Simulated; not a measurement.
Values are calculated unless marked as measured or tabulated.
All-electron atom: Sc3+ in [Ne] 3s2 3p5 3d1 (not the ground configuration). Level of theory: non-relativistic Kohn-Sham, exchange-only B88, spin-polarised, spherical densities, point nucleus; open shells are filled with parallel spins first (a radial shooting solver on a logarithmic mesh with Libxc functionals).

Local quantities along the radius. ELF = 1/(1 + alpha^2) is the electron localisation function; alpha = (tau - tau_W)/tau_unif compares the Pauli kinetic energy density with that of the uniform gas (summed over spins); -r V(r) is the screened charge that the Kohn-Sham potential of spin up presents (atomic units).

r (bohr)	ELF	alpha	-r V(r)
0.003104	1.000	0.01306	20.83
0.004009	1.000	0.01374	20.77
0.005221	1.000	0.01472	20.69
0.006744	1.000	0.01605	20.59
0.008781	1.000	0.01802	20.45
0.01134	1.000	0.02086	20.27
0.01477	0.999	0.02538	20.04
0.01923	0.999	0.03280	19.75
0.02484	0.998	0.04532	19.38
0.03235	0.995	0.06978	18.91
0.04179	0.986	0.1194	18.36
0.05441	0.946	0.2387	17.67
0.07029	0.784	0.5251	16.88
0.09153	0.428	1.157	15.92
0.1192	0.259	1.693	14.82
0.154	0.393	1.243	13.66
0.2005	0.696	0.6603	12.39
0.259	0.837	0.4414	11.08
0.3372	0.820	0.4693	9.729
0.4356	0.472	1.057	8.465
0.5672	0.122	2.688	7.214
0.7385	0.414	1.190	6.219
0.954	0.810	0.4848	5.321
1.242	0.824	0.4624	4.516
1.605	0.640	0.7498	3.969
2.089	0.219	1.890	3.612
2.699	0.024	6.350	3.405
3.514	0.002	25.04	3.276
4.576	0.000	117.6	3.188

On this mesh the ELF has minima near r = 0.12, 0.57 bohr, which separate the shells, and maxima near 0.30 (0.85), 1.1 (0.84).

The run behind this took 0.18 s of wall time on one thread of Arm Neoverse N1. The host was shared with other jobs.
